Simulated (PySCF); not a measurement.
Order these species by their calculated properties.

Each SMILES stands for a single optimised conformer of the isolated species, non-relativistic unless stated. Electronic properties by PySCF.

Dipoles, sizes and rotational constants follow the conformer. The torsions of the flexible species, by atom-mapped SMILES:
- `[CH2:1]=[C:2]([CH3:3])[O:4][SiH3:5]`: C1–C2–O4–Si5 1°
- `[CH2:1]=[CH:2][C@@H:3]1[CH2:4][C@@H:5]([CH2:6][F:7])[O:8]1`: C1–C2–C3–C4 -116°, C4–C5–C6–F7 -74°
- `[CH3:1][CH2:2][C@H:3]([OH:4])[C:5]1=[C:6]([F:7])[CH2:8]1`: C1–C2–C3–O4 -60°, C2–C3–C5–C6 -64°, H–O4–C3–C2 -67°
- `[O:1]=[PH:2]([OH:3])[OH:4]`: H–O3–P2–O1 1°, H–O4–P2–O1 1°
- `[CH:1]#[C:2][C@:3]([F:4])([CH2:5][CH3:6])[CH2:7][OH:8]`: C2–C3–C5–C6 61°, C2–C3–C7–O8 -178°, H–O8–C7–C3 56°
- `[CH3:1][S:2][SiH2:3][C:4]([F:5])([F:6])[F:7]`: C1–S2–Si3–C4 -179°, S2–Si3–C4–F5 60°
- `[CH2:1]=[C:2]1[CH2:3][CH2:4][C@H:5]1/[CH:6]=[N:7]\[CH3:8]`: C4–C5–C6–N7 -81°

The conformers of `Cl[SiH2]N1CCCC1` aren't listed.

Question: Rank by HOMO energy, highest first (CAM-B3LYP/def2-SVPD at GFN2-xTB geometries).
A. `O([SiH3])C(=C)C`
B. `Cl[SiH2]N1CCCC1`
C. `CS[SiH2]C(F)(F)F`
D. `C=C[C@@H]1C[C@@H](CF)O1`
E. `C#C[C@](F)(CC)CO`
F. `CC[C@H](O)C1=C(F)C1`
G. `O=[PH](O)O`

Answer: B (-7.69 eV), A (-8.19 eV), F (-8.40 eV), C (-8.73 eV), D (-8.98 eV), E (-9.42 eV), G (-10.53 eV).

Question: Give the two extremes of that set in hartree.

Answer: `O=[PH](O)O`: -0.387 Eh; `Cl[SiH2]N1CCCC1`: -0.282 Eh.

Question: Rank by lowest singlet excitation, lowest first (TDDFT CAM-B3LYP/def2-SVPD at GFN2-xTB geometries).
A. `Cl[SiH2]N1CCCC1`
B. `CS[SiH2]C(F)(F)F`
C. `O=[PH](O)O`
D. `CC[C@H](O)C1=C(F)C1`
E. `C=C(C)O[SiH3]`
F. `C=C[C@@H]1C[C@@H](CF)O1`
G. `C=C1CC[C@H]1/C=N\C`

Answer: G (4.80 eV), B (5.47 eV), A (5.66 eV), D (6.15 eV), E (6.26 eV), F (6.70 eV), C (8.15 eV).

Question: By how much do the two ends of that ranking differ?

Answer: By 3.35 eV, between `O=[PH](O)O` and `C=C1CC[C@H]1/C=N\C`.

Question: Rank by smallest rotational constant, highest first (GFN2-xTB).
A. `CC[C@H](O)C1=C(F)C1`
B. `C[C@@H]1C=C(F)[C@@H](C)O1`
C. `O=[PH](O)O`
D. `C#C[C@](F)(CC)CO`
E. `C=C(C)O[SiH3]`
F. `C=C1CC[C@H]1/C=N\C`

Answer: C (4.561 GHz), E (1.953 GHz), D (1.308 GHz), B (1.258 GHz), F (1.085 GHz), A (0.912 GHz).

Question: By how much do the two ends of that ranking differ?

Answer: By 3.649 GHz, between `O=[PH](O)O` and `CC[C@H](O)C1=C(F)C1`.

Question: Rank by electronic spatial extent ⟨r²⟩ about the centre of nuclear charge, highest first (CAM-B3LYP/def2-SVPD at GFN2-xTB geometries).
A. `C=C1CC[C@H]1/C=N\C`
B. `OC[C@](CC)(F)C#C`
C. `O=[PH](O)O`
D. `C=C[C@@H]1C[C@@H](CF)O1`

Answer: D (1266 bohr²), A (1139 bohr²), B (1006 bohr²), C (299 bohr²).

Question: Rank by HOMO–LUMO gap, highest first (CAM-B3LYP/def2-SVPD at GFN2-xTB geometries).
A. `O[PH](O)=O`
B. `C#C[C@](F)(CC)CO`
C. `C=C[C@@H]1C[C@@H](CF)O1`
D. `C=C(C)O[SiH3]`
E. `CS[SiH2]C(F)(F)F`
F. `N1(CCCC1)[SiH2]Cl`

Answer: A (11.43 eV), B (10.45 eV), C (9.89 eV), D (9.27 eV), E (9.10 eV), F (8.85 eV).

Question: Give the two extremes of that set in kcal/mol.

Answer: `Cl[SiH2]N1CCCC1`: 204 kcal/mol; `O=[PH](O)O`: 264 kcal/mol.

Question: Rank by lowest triplet excitation (Tamm–Dancoff), lowest first (TDA CAM-B3LYP/def2-SVPD at GFN2-xTB geometries).
A. `O[PH](=O)O`
B. `C#C[C@](F)(CC)CO`
C. `C=C1CC[C@H]1/C=N\C`
D. `S([SiH2]C(F)(F)F)C`
E. `C=C(C)O[SiH3]`
F. `Cl[SiH2]N1CCCC1`

Answer: C (4.07 eV), E (4.45 eV), D (5.13 eV), B (5.38 eV), F (5.53 eV), A (7.91 eV).

Question: Give the two extremes of that set in kJ/mol.

Answer: `C=C1CC[C@H]1/C=N\C`: 393 kJ/mol; `O=[PH](O)O`: 763 kJ/mol.

Timing: 9 timed runs behind this (inputs of 7 to 19 atoms) took 8.5 s to 1.7 min of wall time each (median 66 s), on one thread of various Arm Neoverse and Intel Xeon processors (where recorded). Some hosts were shared with other jobs.
